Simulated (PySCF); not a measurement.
C6H6N, charge +1, triplet, at a GFN2-xTB geometry of the parent state (a state made from the parent by changing its charge; the spin is typed, not shown lowest); PBE0/6-31G in PySCF.

Here is a job for PySCF.
```python
from pyscf import gto, scf, dft

mol = gto.M(
    atom='''
N     2.258485    0.304545    0.094640
C     0.894261    0.111235   -0.000301
C     0.380320   -1.039380   -0.621763
C    -0.967105   -1.215330   -0.621233
C    -1.878543   -0.362519   -0.070139
C    -1.365894    0.782331    0.538051
C    -0.004771    1.011533    0.571766
H     2.563203    1.251584    0.254737
H     2.826851   -0.209266   -0.559429
H     1.056058   -1.748037   -1.078900
H    -2.940455   -0.548618   -0.095845
H    -2.044102    1.494031    0.987417
H     0.379440    1.901267    1.051251
''',
    basis='6-31g',
    charge=1,
    spin=2,
    verbose=4,
)

mf = dft.ROKS(mol)
mf.xc = 'pbe0'
mf.kernel()
mf.analyze()
```

It wrote (shortened):

```
PySCF version 2.14.0

[INPUT] verbose = 4
[INPUT] num. atoms = 13
[INPUT] num. electrons = 48
[INPUT] charge = 1
[INPUT] spin (= nelec alpha-beta = 2S) = 2
[INPUT] symmetry False subgroup None
[INPUT] Mole.unit = angstrom
[INPUT] Symbol           X                Y                Z      unit          X                Y                Z       unit  Magmom
[...]
nuclear repulsion = 263.304583725856
number of shells = 47
number of NR pGTOs = 178
number of NR cGTOs = 75
basis = 6-31g
ecp = {}

******** <class 'pyscf.dft.roks.ROKS'> ********
method = ROKS
initial guess = minao
damping factor = 0
level_shift factor = 0
DIIS = <class 'pyscf.scf.diis.CDIIS'>
diis_start_cycle = 1
diis_space = 8
diis_damp = 0
SCF conv_tol = 1e-09
SCF conv_tol_grad = None
SCF max_cycles = 50
direct_scf = True
direct_scf_tol = 1e-13
num. doubly occ = 23  num. singly occ = 2
XC library pyscf.dft.libxc version 7.1.2
    S. Lehtola, C. Steigemann, M. J. T. Oliveira, and M. A. L. Marques,  SoftwareX 7, 1–5 (2018)
XC functionals = pbe0
    C. Adamo and V. Barone,  J. Chem. Phys. 110, 6158 (1999)
    M. Ernzerhof and G. E. Scuseria,  J. Chem. Phys. 110, 5029 (1999)
radial grids:
    Treutler-Ahlrichs [JCP 102, 346 (1995); DOI:10.1063/1.469408] (M4) radial grids

becke partition: Becke, JCP 88, 2547 (1988); DOI:10.1063/1.454033
pruning grids: <function nwchem_prune>
grids dens level: 3
symmetrized grids: False
atomic radii adjust function: <function treutler_atomic_radii_adjust>
small_rho_cutoff = 0
Set gradient conv threshold to 3.16228e-05
tot grids = 157464
init E= -287.837356929056
[...]
cycle= 1 E= -286.187909648461  delta_E= 1.65  |g|= 0.251  |ddm|= 2.68
[...]
cycle= 2 E= -286.159020389193  delta_E= 0.0289  |g|= 0.401  |ddm|= 0.696
[...]
cycle= 3 E= -286.213449236858  delta_E= -0.0544  |g|= 0.129  |ddm|= 0.462
[...]
cycle= 4 E= -286.218127552313  delta_E= -0.00468  |g|= 0.0415  |ddm|= 0.12
[...]
cycle= 5 E= -286.218640173083  delta_E= -0.000513  |g|= 0.0136  |ddm|= 0.0419
[...]
cycle= 6 E= -286.218685792111  delta_E= -4.56e-05  |g|= 0.00628  |ddm|= 0.0115
[...]
cycle= 7 E= -286.218699997841  delta_E= -1.42e-05  |g|= 0.0013  |ddm|= 0.00639
[...]
cycle= 8 E= -286.218700787649  delta_E= -7.9e-07  |g|= 0.000826  |ddm|= 0.00156
[...]
cycle= 9 E= -286.218701144088  delta_E= -3.56e-07  |g|= 0.000466  |ddm|= 0.00123
[...]
cycle= 10 E= -286.218701243169  delta_E= -9.91e-08  |g|= 0.000179  |ddm|= 0.000692
[...]
cycle= 11 E= -286.218701258935  delta_E= -1.58e-08  |g|= 4.61e-05  |ddm|= 0.000336
[...]
cycle= 12 E= -286.218701259512  delta_E= -5.77e-10  |g|= 1.98e-05  |ddm|= 4.54e-05
[...]
Extra cycle  E= -286.21870125942  delta_E= 9.16e-11  |g|= 2.92e-05  |ddm|= 4.54e-05
converged SCF energy = -286.21870125942
**** SCF Summaries ****
Total Energy =                        -286.218701259420357
Nuclear Repulsion Energy =             263.304583725856048
One-electron Energy =                 -896.195516656585028
Two-electron Energy =                  346.672231671308623
Two-electron Coulomb Energy =          387.730643681692982
DFT Exchange-Correlation Energy =      -41.058412010384387
HOMO-LUMO gap [eV] =                     4.287001018742053
**** MO energy ****
                Roothaan           | alpha              | beta
[...]
 ** Mulliken pop on meta-lowdin orthogonal AOs  **
 ** Mulliken pop  **
 ** Mulliken atomic charges  **
charge of    0N =     -0.20365
charge of    1C =      0.15615
charge of    2C =     -0.10710
charge of    3C =      0.06909
charge of    4C =     -0.01358
charge of    5C =     -0.06867
charge of    6C =     -0.08537
charge of    7H =      0.28385
charge of    8H =      0.28434
charge of    9H =      0.16943
charge of   10H =      0.18512
charge of   11H =      0.16997
charge of   12H =      0.16043

WARN: System has nonzero charge 1; the dipole moment is origin-dependent.
Location of origin: [0. 0. 0.]

Dipole moment(X, Y, Z, Debye):  2.66621,  1.65305, -0.42050
```
